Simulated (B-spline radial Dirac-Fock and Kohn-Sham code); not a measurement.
The L2-M45M45 Auger spectrum of Sg⁷⁺

System: the Sg⁷⁺ ion in the configuration [Rn] 5f13 (tabulated as the ground configuration, which this calculation does not bear out).

Method: relaxed Dirac-Fock hole states (ΔSCF) with Breit and QED corrections and a finite nucleus. Computed with a B-spline atomic structure program. The two-hole levels come from diagonalising the Coulomb interaction among the jj configurations; intensities are independent-particle Coulomb rates. Kinetic energies are from the vacuum level. The model has no electron correlation. Open outer shells are spectators and are not coupled to the holes.

```
kinetic energy (eV)  J  leading jj holes (weight)  leading LS term (weight)  intensity (%)
            20248.0  0                M4M4 (1.00)                ³P0 (0.57)            1.5
            20284.1  2                M4M4 (1.00)                ³F2 (0.65)           18.3
            20614.0  4                M4M5 (1.00)                ¹G4 (0.82)           67.3
            20615.0  1                M4M5 (1.00)                ³P1 (1.00)            0.9
            20621.9  2                M4M5 (1.00)                ³P2 (0.51)            1.2
            20636.8  3                M4M5 (1.00)                ³F3 (1.00)            8.3
            20932.2  0                M5M5 (1.00)                ¹S0 (0.57)            0.1
            20963.4  2                M5M5 (1.00)                ¹D2 (0.48)            1.5
            20976.2  4                M5M5 (1.00)                ³F4 (0.82)            0.8
```

The strongest line, by its leading LS label ¹G4, lies at 20614.0 eV. The mean weight of the leading component is 1.00 in jj and 0.71 in LS coupling, so jj labels describe these levels better.

Run: 89 s of CPU time on 1 thread of Neoverse-N1 (shared host), peak memory 0.62 GiB.
